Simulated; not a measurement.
The gradient vanishes at this geometry of [BFH]+.

```xyz
3

B     -0.0126    -0.0004    -0.0003
F      1.2008     0.0429     0.0306
H     -1.1882    -0.0424    -0.0302
```
Charge +1, spin multiplicity 1.

Question: Is this stationary point a minimum or a saddle point for B3LYP (VWN5)/def2-TZVP, unrestricted? Give the evidence from the Hessian.

Answer: Minimum. Harmonic wavenumbers (cm⁻¹): 740, 740, 1640, 2844. No other multiplicity that converged ends lower. At this point <S²> = 0.00.
